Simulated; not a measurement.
Nudged elastic band run: Al$_{2}$H$_{10}$N$_{2}$O$_{2}$Si

Input:

```yaml
crystal:
  periodic: [false, false, false]
  atoms:
    - { symbol: Al, position_ang: [-0.518465, 0.575092, 0.584398] }
    - { symbol: O, position_ang: [-0.974767, -0.527104, 1.803704] }
    - { symbol: Si, position_ang: [-1.562115, -1.530474, 2.934041] }
    - { symbol: H, position_ang: [-2.486408, -2.526837, 2.33665] }
    - { symbol: H, position_ang: [-0.462958, -2.272543, 3.601016] }
    - { symbol: H, position_ang: [-2.308776, -0.783113, 3.97707] }
    - { symbol: "N", position_ang: [1.436308, 0.621549, 0.465796] }
    - { symbol: H, position_ang: [1.870183, -0.086548, 1.038228] }
    - { symbol: H, position_ang: [1.792603, 0.491842, -0.468508] }
    - { symbol: "N", position_ang: [-1.422552, 0.549313, -0.948661] }
    - { symbol: H, position_ang: [-2.037789, -0.192558, -1.221578] }
    - { symbol: H, position_ang: [-1.399181, 1.245639, -1.667925] }
    - { symbol: O, position_ang: [-0.288481, 2.294273, 1.237605] }
    - { symbol: Al, position_ang: [1.571903, 2.445262, 1.169725] }
    - { symbol: H, position_ang: [2.210315, 2.48799, 2.618731] }
    - { symbol: H, position_ang: [2.012118, 3.47628, 0.047213] }
    - { symbol: H, position_ang: [-0.948937, 2.905839, 1.522693] }
basis:
  gaussian: { orbitals: def2-SVP }
hamiltonian:
  xc: hf
neb:
  order_check: false
  images: 5
  f_tol: 0.03
  max_iterations: 60
  final_atoms:
    - { symbol: Al, position_ang: [0.38025786, 0.48765033, 0.64399733] }
    - { symbol: O, position_ang: [-0.14598203, -0.36581142, 2.24383695] }
    - { symbol: Si, position_ang: [-1.88596901, -0.76425462, 2.15307146] }
    - { symbol: H, position_ang: [-2.29895482, -1.97921759, 1.41335814] }
    - { symbol: H, position_ang: [-1.83261979, -1.33625501, 3.55607496] }
    - { symbol: H, position_ang: [-2.88686334, 0.3057602, 2.36820698] }
    - { symbol: "N", position_ang: [1.60139969, -0.46898324, -0.23813891] }
    - { symbol: H, position_ang: [1.58552225, -1.45609361, -0.40619451] }
    - { symbol: H, position_ang: [2.42423371, -0.07680844, -0.65294392] }
    - { symbol: "N", position_ang: [-1.46066526, 0.12717622, 0.28632867] }
    - { symbol: H, position_ang: [-1.65362658, -0.50161716, -0.47684098] }
    - { symbol: H, position_ang: [-2.03380787, 0.9409482, 0.13024191] }
    - { symbol: O, position_ang: [0.70687525, 2.13469517, 0.9331428] }
    - { symbol: Al, position_ang: [1.10053812, 3.73429943, 1.24540727] }
    - { symbol: H, position_ang: [1.83919896, 4.11201893, 2.59238893] }
    - { symbol: H, position_ang: [0.72292979, 4.85642563, 0.19757815] }
    - { symbol: H, position_ang: [0.32053405, -0.57603102, 3.04068276] }
  initial_path:
    images:
      - { positions_ang: [[-0.518465, 0.575092, 0.584398], [-0.974767, -0.527104, 1.803704], [-1.562115, -1.530474, 2.934041], [-2.486408, -2.526837, 2.33665], [-0.462958, -2.272543, 3.601016], [-2.308776, -0.783113, 3.97707], [1.436308, 0.621549, 0.465796], [1.870183, -0.086548, 1.038228], [1.792603, 0.491842, -0.468508], [-1.422552, 0.549313, -0.948661], [-2.037789, -0.192558, -1.221578], [-1.399181, 1.245639, -1.667925], [-0.288481, 2.294273, 1.237605], [1.571903, 2.445262, 1.169725], [2.210315, 2.48799, 2.618731], [2.012118, 3.47628, 0.047213], [-0.948937, 2.905839, 1.522693]] }
      - { positions_ang: [[-0.32816437, 0.39575008, 0.38749265], [-0.65579439, -0.35859237, 1.90970744], [-1.49182421, -1.18416141, 2.9657659], [-2.39934341, -2.12773534, 2.29555132], [-0.6102534, -1.93057835, 3.7994564], [-2.23389704, -0.29120498, 3.80729139], [1.53927386, 0.4511523, 0.00743857], [1.99557686, -0.31994701, 0.30232696], [1.92128432, 0.67720397, -0.69486666], [-1.47402645, 0.37175133, -0.97296938], [-2.10010345, -0.40194076, -1.13683909], [-1.5424009, 1.11131839, -1.65739179], [-0.17013855, 2.19345082, 1.05990831], [1.25851298, 2.45929458, 1.55248243], [1.84787687, 2.12957801, 2.85797631], [1.55339283, 3.64966787, 0.93599005], [-0.62697055, 2.34889486, 1.61087717]] }
      - { positions_ang: [[-0.13786374, 0.21640816, 0.1905873], [-0.33682179, -0.19008074, 2.01571088], [-1.42153341, -0.83784882, 2.99749081], [-2.31227882, -1.72863368, 2.25445265], [-0.7575488, -1.58861371, 3.9978968], [-2.15901808, 0.20070304, 3.63751278], [1.64223972, 0.2807556, -0.45091887], [2.12097073, -0.55334601, -0.43357408], [2.04996564, 0.86256594, -0.92122531], [-1.5255009, 0.19418966, -0.99727776], [-2.1624179, -0.61132352, -1.05210017], [-1.68562079, 0.97699779, -1.64685857], [-0.05179611, 2.09262864, 0.88221162], [0.94512295, 2.47332717, 1.93523986], [1.48543873, 1.77116602, 3.09722163], [1.09466766, 3.82305574, 1.8247671], [-0.3050041, 1.79195072, 1.69906134]] }
      - { positions_ang: [[0.05243689, 0.03706624, -0.00631804], [-0.01784918, -0.02156911, 2.12171433], [-1.35124262, -0.49153624, 3.02921571], [-2.22521423, -1.32953202, 2.21335397], [-0.9048442, -1.24664906, 4.19633719], [-2.08413911, 0.69261106, 3.46773417], [1.74520559, 0.1103589, -0.9092763], [2.24636459, -0.78674502, -1.16947512], [2.17864695, 1.04792791, -1.14758397], [-1.57697535, 0.01662798, -1.02158615], [-2.22473235, -0.82070628, -0.96736126], [-1.82884069, 0.84267718, -1.63632536], [0.06654634, 1.99180647, 0.70451493], [0.63173293, 2.48735975, 2.31799729], [1.1230006, 1.41275403, 3.33646694], [0.63594249, 3.99644361, 2.71354415], [0.01696235, 1.23500659, 1.7872455]] }
      - { positions_ang: [[0.16171055, 0.18726094, 0.21045375], [-0.06056013, -0.13631654, 2.16242187], [-1.52948475, -0.58244237, 2.73716763], [-2.24979442, -1.54609388, 1.94668869], [-1.21410273, -1.27651771, 3.98291645], [-2.35171386, 0.56366078, 3.10122511], [1.69727029, -0.08275515, -0.68556384], [2.02608381, -1.00986121, -0.91504825], [2.26050921, 0.67301579, -0.98270395], [-1.53820532, 0.05347739, -0.58561454], [-2.03436376, -0.71434324, -0.8038545], [-1.89716308, 0.87543419, -1.0474696], [0.27998931, 2.03943604, 0.78072422], [0.78800133, 2.90300631, 1.96046728], [1.36173339, 2.31250899, 3.08844094], [0.66493826, 4.28310429, 1.87488882], [0.11815292, 0.63132738, 2.20505792]] }
      - { positions_ang: [[0.27098421, 0.33745564, 0.42722554], [-0.10327108, -0.25106398, 2.20312941], [-1.70772688, -0.67334849, 2.44511955], [-2.27437462, -1.76265574, 1.68002342], [-1.52336126, -1.30638636, 3.7694957], [-2.6192886, 0.43471049, 2.73471605], [1.64933499, -0.27586919, -0.46185138], [1.80580303, -1.23297741, -0.66062138], [2.34237146, 0.29810368, -0.81782394], [-1.49943529, 0.09032681, -0.14964293], [-1.84399517, -0.6079802, -0.64034774], [-1.96548548, 0.9081912, -0.45861384], [0.49343228, 2.08706561, 0.85693351], [0.94426972, 3.31865287, 1.60293727], [1.60046617, 3.21226396, 2.84041494], [0.69393402, 4.56976496, 1.03623349], [0.21934348, 0.02764818, 2.62287034]] }
      - { positions_ang: [[0.38025786, 0.48765033, 0.64399733], [-0.14598203, -0.36581142, 2.24383695], [-1.88596901, -0.76425462, 2.15307146], [-2.29895482, -1.97921759, 1.41335814], [-1.83261979, -1.33625501, 3.55607496], [-2.88686334, 0.3057602, 2.36820698], [1.60139969, -0.46898324, -0.23813891], [1.58552225, -1.45609361, -0.40619451], [2.42423371, -0.07680844, -0.65294392], [-1.46066526, 0.12717622, 0.28632867], [-1.65362658, -0.50161716, -0.47684098], [-2.03380787, 0.9409482, 0.13024191], [0.70687525, 2.13469517, 0.9331428], [1.10053812, 3.73429943, 1.24540727], [1.83919896, 4.11201893, 2.59238893], [0.72292979, 4.85642563, 0.19757815], [0.32053405, -0.57603102, 3.04068276]] }
```

Command:

```bash
$ dft run input.yaml --threads 4 --pin off --max-ram 5120MiB --backend cpu --events-out ev --progress --plain --runs-dir out
```

Output, in part (warnings, iteration lines):

```
NEB end point (image 0): max|allowed force component| = 2.911e-2 eV/Å (the criterion of neb.relax_end_points is 1.000e-2)
NEB end point (image 6): max|allowed force component| = 2.382e-2 eV/Å (the criterion of neb.relax_end_points is 1.000e-2)
NEB iter   1: max|band force component| = 5.979e1 eV/Å  barrier→ = 13.7123 eV  barrier← = 11.7218 eV  Δτ_max = 0.2000 Å  (254 SCF iters)
NEB iter   2: max|band force component| = 6.741e0 eV/Å  barrier→ = 4.9751 eV  barrier← = 2.9846 eV  Δτ_max = 0.2000 Å  (159 SCF iters)
NEB iter   3: max|band force component| = 3.200e0 eV/Å  barrier→ = 3.9958 eV  barrier← = 2.0053 eV  Δτ_max = 0.1993 Å  (159 SCF iters)
NEB iter   4: max|band force component| = 1.887e0 eV/Å  barrier→ = 3.5139 eV  barrier← = 1.5233 eV  Δτ_max = 0.2000 Å  (159 SCF iters)
NEB iter   5: max|band force component| = 1.015e0 eV/Å  barrier→ = 3.1551 eV  barrier← = 1.1646 eV  Δτ_max = 0.1996 Å  (162 SCF iters)
NEB iter   6: max|band force component| = 9.088e-1 eV/Å  barrier→ = 2.9279 eV  barrier← = 0.9374 eV  Δτ_max = 0.2000 Å  (161 SCF iters)
NEB iter   7: max|band force component| = 7.516e-1 eV/Å  barrier→ = 2.7464 eV  barrier← = 0.7559 eV  Δτ_max = 0.2000 Å  (163 SCF iters)
NEB iter   8: max|band force component| = 1.038e0 eV/Å  barrier→ = 2.6135 eV  barrier← = 0.6229 eV  Δτ_max = 0.1005 Å  (163 SCF iters)
NEB iter   9: max|band force component| = 5.368e-1 eV/Å  barrier→ = 2.5029 eV  barrier← = 0.5123 eV  Δτ_max = 0.1006 Å  (163 SCF iters)
NEB iter  10: max|band force component| = 3.556e-1 eV/Å  barrier→ = 2.4283 eV  barrier← = 0.4377 eV  CI = image 4  Δτ_max = 0.1005 Å  (162 SCF iters)
NEB iter  11: max|band force component| = 8.313e-1 eV/Å  barrier→ = 2.4358 eV  barrier← = 0.4453 eV  CI = image 4  Δτ_max = 0.0502 Å  (162 SCF iters)
NEB iter  12: max|band force component| = 8.800e-1 eV/Å  barrier→ = 2.4400 eV  barrier← = 0.4495 eV  CI = image 4  Δτ_max = 0.1006 Å  (167 SCF iters)
NEB iter  13: max|band force component| = 8.670e-1 eV/Å  barrier→ = 2.4443 eV  barrier← = 0.4538 eV  CI = image 4  Δτ_max = 0.2000 Å  (164 SCF iters)
NEB iter  14: max|band force component| = 7.257e-1 eV/Å  barrier→ = 2.4428 eV  barrier← = 0.4522 eV  CI = image 4  Δτ_max = 0.2000 Å  (163 SCF iters)
NEB iter  15: max|band force component| = 2.201e0 eV/Å  barrier→ = 2.4608 eV  barrier← = 0.4702 eV  CI = image 3  Δτ_max = 0.1009 Å  (160 SCF iters)
NEB iter  16: max|band force component| = 2.060e0 eV/Å  barrier→ = 2.4657 eV  barrier← = 0.4752 eV  CI = image 3  Δτ_max = 0.1996 Å  (166 SCF iters)
NEB iter  17: max|band force component| = 1.959e0 eV/Å  barrier→ = 2.4172 eV  barrier← = 0.4266 eV  CI = image 3  Δτ_max = 0.2000 Å  (163 SCF iters)
NEB iter  18: max|band force component| = 7.552e-1 eV/Å  barrier→ = 2.3958 eV  barrier← = 0.4052 eV  CI = image 3  Δτ_max = 0.2000 Å  (163 SCF iters)
NEB iter  19: max|band force component| = 9.507e-1 eV/Å  barrier→ = 2.5037 eV  barrier← = 0.5132 eV  CI = image 3  Δτ_max = 0.2000 Å  (160 SCF iters)
NEB iter  20: max|band force component| = 1.109e0 eV/Å  barrier→ = 2.5585 eV  barrier← = 0.5679 eV  CI = image 3  Δτ_max = 0.1998 Å  (160 SCF iters)
NEB iter  21: max|band force component| = 7.593e-1 eV/Å  barrier→ = 2.5420 eV  barrier← = 0.5514 eV  CI = image 3  Δτ_max = 0.1976 Å  (163 SCF iters)
NEB iter  22: max|band force component| = 7.869e-1 eV/Å  barrier→ = 2.5205 eV  barrier← = 0.5299 eV  CI = image 3  Δτ_max = 0.1977 Å  (163 SCF iters)
NEB iter  23: max|band force component| = 6.286e-1 eV/Å  barrier→ = 2.4473 eV  barrier← = 0.4567 eV  CI = image 3  Δτ_max = 0.1969 Å  (163 SCF iters)
NEB iter  24: max|band force component| = 5.355e-1 eV/Å  barrier→ = 2.3598 eV  barrier← = 0.3692 eV  CI = image 3  Δτ_max = 0.1990 Å  (163 SCF iters)
NEB iter  25: max|band force component| = 1.473e0 eV/Å  barrier→ = 2.2921 eV  barrier← = 0.3015 eV  CI = image 4  Δτ_max = 0.1000 Å  (162 SCF iters)
NEB iter  26: max|band force component| = 1.341e0 eV/Å  barrier→ = 2.2617 eV  barrier← = 0.2712 eV  CI = image 4  Δτ_max = 0.2000 Å  (161 SCF iters)
NEB iter  27: max|band force component| = 1.312e0 eV/Å  barrier→ = 2.3503 eV  barrier← = 0.3597 eV  CI = image 4  Δτ_max = 0.2000 Å  (162 SCF iters)
NEB iter  28: max|band force component| = 1.105e0 eV/Å  barrier→ = 2.5148 eV  barrier← = 0.5242 eV  CI = image 4  Δτ_max = 0.1007 Å  (161 SCF iters)
NEB iter  29: max|band force component| = 5.209e-1 eV/Å  barrier→ = 2.5569 eV  barrier← = 0.5663 eV  CI = image 4  Δτ_max = 0.1000 Å  (165 SCF iters)
NEB iter  30: max|band force component| = 7.015e-1 eV/Å  barrier→ = 2.5962 eV  barrier← = 0.6056 eV  CI = image 4  Δτ_max = 0.0501 Å  (162 SCF iters)
NEB iter  31: max|band force component| = 6.903e-1 eV/Å  barrier→ = 2.6081 eV  barrier← = 0.6175 eV  CI = image 4  Δτ_max = 0.0501 Å  (166 SCF iters)
NEB iter  32: max|band force component| = 5.000e-1 eV/Å  barrier→ = 2.6149 eV  barrier← = 0.6243 eV  CI = image 4  Δτ_max = 0.1004 Å  (166 SCF iters)
NEB iter  33: max|band force component| = 4.971e-1 eV/Å  barrier→ = 2.6173 eV  barrier← = 0.6268 eV  CI = image 4  Δτ_max = 0.2000 Å  (162 SCF iters)
NEB iter  34: max|band force component| = 6.080e-1 eV/Å  barrier→ = 2.6154 eV  barrier← = 0.6248 eV  CI = image 4  Δτ_max = 0.1002 Å  (163 SCF iters)
NEB iter  35: max|band force component| = 6.094e-1 eV/Å  barrier→ = 2.6164 eV  barrier← = 0.6258 eV  CI = image 4  Δτ_max = 0.1003 Å  (163 SCF iters)
NEB iter  36: max|band force component| = 6.409e-1 eV/Å  barrier→ = 2.6155 eV  barrier← = 0.6249 eV  CI = image 4  Δτ_max = 0.1995 Å  (164 SCF iters)
NEB iter  37: max|band force component| = 7.878e-1 eV/Å  barrier→ = 2.6209 eV  barrier← = 0.6303 eV  CI = image 4  Δτ_max = 0.1969 Å  (164 SCF iters)
NEB iter  38: max|band force component| = 9.043e-1 eV/Å  barrier→ = 2.6458 eV  barrier← = 0.6552 eV  CI = image 4  Δτ_max = 0.1980 Å  (164 SCF iters)
NEB iter  39: max|band force component| = 9.770e-1 eV/Å  barrier→ = 2.6871 eV  barrier← = 0.6965 eV  CI = image 4  Δτ_max = 0.1998 Å  (164 SCF iters)
NEB iter  40: max|band force component| = 1.041e0 eV/Å  barrier→ = 2.7252 eV  barrier← = 0.7346 eV  CI = image 4  Δτ_max = 0.1993 Å  (161 SCF iters)
NEB iter  41: max|band force component| = 7.897e-1 eV/Å  barrier→ = 2.7427 eV  barrier← = 0.7522 eV  CI = image 4  Δτ_max = 0.1999 Å  (164 SCF iters)
NEB iter  42: max|band force component| = 1.269e0 eV/Å  barrier→ = 2.7194 eV  barrier← = 0.7289 eV  CI = image 4  Δτ_max = 0.1013 Å  (161 SCF iters)
NEB iter  43: max|band force component| = 9.189e-1 eV/Å  barrier→ = 2.7516 eV  barrier← = 0.7610 eV  CI = image 4  Δτ_max = 0.1979 Å  (166 SCF iters)
NEB iter  44: max|band force component| = 6.625e-1 eV/Å  barrier→ = 2.6912 eV  barrier← = 0.7006 eV  CI = image 4  Δτ_max = 0.1828 Å  (165 SCF iters)
NEB iter  45: max|band force component| = 1.710e0 eV/Å  barrier→ = 2.5832 eV  barrier← = 0.5926 eV  CI = image 4  Δτ_max = 0.0913 Å  (163 SCF iters)
NEB iter  46: max|band force component| = 1.113e0 eV/Å  barrier→ = 2.5622 eV  barrier← = 0.5716 eV  CI = image 4  Δτ_max = 0.1800 Å  (161 SCF iters)
NEB iter  47: max|band force component| = 1.172e0 eV/Å  barrier→ = 2.5219 eV  barrier← = 0.5313 eV  CI = image 4  Δτ_max = 0.1978 Å  (165 SCF iters)
NEB iter  48: max|band force component| = 1.568e0 eV/Å  barrier→ = 2.5343 eV  barrier← = 0.5437 eV  CI = image 4  Δτ_max = 0.1990 Å  (163 SCF iters)
NEB iter  49: max|band force component| = 1.821e0 eV/Å  barrier→ = 2.5703 eV  barrier← = 0.5797 eV  CI = image 4  Δτ_max = 0.1970 Å  (162 SCF iters)
NEB iter  50: max|band force component| = 2.155e0 eV/Å  barrier→ = 2.5862 eV  barrier← = 0.5957 eV  CI = image 4  Δτ_max = 0.1997 Å  (164 SCF iters)
NEB iter  51: max|band force component| = 2.431e0 eV/Å  barrier→ = 2.6362 eV  barrier← = 0.6456 eV  CI = image 4  Δτ_max = 0.2000 Å  (163 SCF iters)
NEB iter  52: max|band force component| = 2.764e0 eV/Å  barrier→ = 2.6858 eV  barrier← = 0.6953 eV  CI = image 4  Δτ_max = 0.1996 Å  (164 SCF iters)
NEB iter  53: max|band force component| = 2.988e0 eV/Å  barrier→ = 2.7469 eV  barrier← = 0.7563 eV  CI = image 4  Δτ_max = 0.2000 Å  (165 SCF iters)
NEB iter  54: max|band force component| = 3.388e0 eV/Å  barrier→ = 2.9292 eV  barrier← = 0.9386 eV  CI = image 4  Δτ_max = 0.2000 Å  (161 SCF iters)
NEB iter  55: max|band force component| = 3.306e0 eV/Å  barrier→ = 3.0660 eV  barrier← = 1.0754 eV  CI = image 4  Δτ_max = 0.2000 Å  (163 SCF iters)
NEB iter  56: max|band force component| = 3.827e0 eV/Å  barrier→ = 3.1638 eV  barrier← = 1.1732 eV  CI = image 4  Δτ_max = 0.2000 Å  (163 SCF iters)
NEB iter  57: max|band force component| = 3.522e0 eV/Å  barrier→ = 3.1637 eV  barrier← = 1.1731 eV  CI = image 4  Δτ_max = 0.2000 Å  (163 SCF iters)
NEB iter  58: max|band force component| = 3.841e0 eV/Å  barrier→ = 3.1307 eV  barrier← = 1.1401 eV  CI = image 4  Δτ_max = 0.2000 Å  (162 SCF iters)
NEB iter  59: max|band force component| = 3.601e0 eV/Å  barrier→ = 3.2120 eV  barrier← = 1.2214 eV  CI = image 4  Δτ_max = 0.2000 Å  (162 SCF iters)
NEB iter  60: max|band force component| = 3.802e0 eV/Å  barrier→ = 3.1414 eV  barrier← = 1.1508 eV  CI = image 4  Δτ_max = 0.2000 Å  (163 SCF iters)
Error: NEB band did not converge after 60 iterations: max|band force component| = 3.80e0 eV/Å (threshold 3.0e-2); raise `neb.max_iterations` in a new run, which can start from the last band evaluated (`neb.initial_path`, with `crystal.atoms` and `neb.final_atoms` set to its first and last images), …
```

The run ended unconverged. The band didn't meet its force threshold, so its energies are provisional: the largest band force was still 3.80 eV/Å, and over the last iterations the top moved between 3.13 and 3.21 eV. Neighbouring images lie up to 3.5 Å apart, so the band is torn or far too coarse. The orbitals stay closed-shell, which can raise the energy where a bond breaks towards radicals; this wasn't checked here.

Final band (atoms are numbered from 1 in the order of the input):

```csv
image,path coordinate (Å),energy (kJ/mol),N7–Al14 (Å),O13–H17 (Å),O2–H17 (Å)
0,0.00,0.0,1.96,0.94,3.44
1,3.54,13.3,1.97,0.94,3.22
2,7.07,165.3,3.41,0.95,2.90
3,10.60,36.4,4.00,0.95,2.80
4,14.13,303.1,4.45,2.56,0.93
5,16.49,206.0,4.48,2.73,0.95
6,18.85,192.1,4.49,3.46,0.95
```

Time of the run: 4.4 min on 4 threads of AMD EPYC 9R45 96-Core Processor (Zen 5) (shared host), peak memory 0.51 GiB.
